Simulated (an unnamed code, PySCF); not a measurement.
Torsion H4–C1–Te2–Br3 in CH3BrTe (SMILES C[Te]Br); at each angle all else is relaxed with GFN2-xTB, and the levels are single points there.
Geometry at 60° (charge 0, multiplicity 1):
```xyz
6

C     -0.6932    -0.0463     0.0132
Te     0.9783     1.3137    -0.0603
Br     2.6125    -0.4121     0.6378
H     -0.8143    -0.4487     1.0115
H     -1.5699     0.5281    -0.2542
H     -0.5602    -0.8550    -0.6950
```
Energies count from the point at 60°.

Noble-gas cores are frozen in the correlated methods. CBS(a, b) extrapolates the correlation energy as X⁻³ and adds the Hartree–Fock energy of set b.

Run with the unnamed code (Gaussian basis) for Hartree–Fock, density functionals and correlated methods; PySCF for M06-2X. Values without a source in brackets are computed. In def2 rows elements past Kr take small-core potentials, without spin–orbit coupling.

Energies in kJ/mol.

```tsv
dihedral (°)	SVWN5/def2-TZVPP	M06-2X/def2-TZVPP	MP2/CBS(def2-TZVPP, def2-QZVPP)	SCS-MP2/def2-SVP	MP2/CBS(def2-TZVPP, def2-QZVPP) + ΔCCSD(T)/def2-TZVPP
0	4.2	4.7	5.1	4.9	4.5
20	3.2	3.6	3.7	3.7	3.3
40	1.1	1.3	1.2	1.3	1.1
60	0.0	0.0	0.0	0.0	0.0
80	0.9	1.1	1.0	1.1	0.9
100	3.2	3.6	3.7	3.7	3.3
120	4.2	4.7	5.1	4.9	4.5
```

The unnamed code is a program for electronic structure.
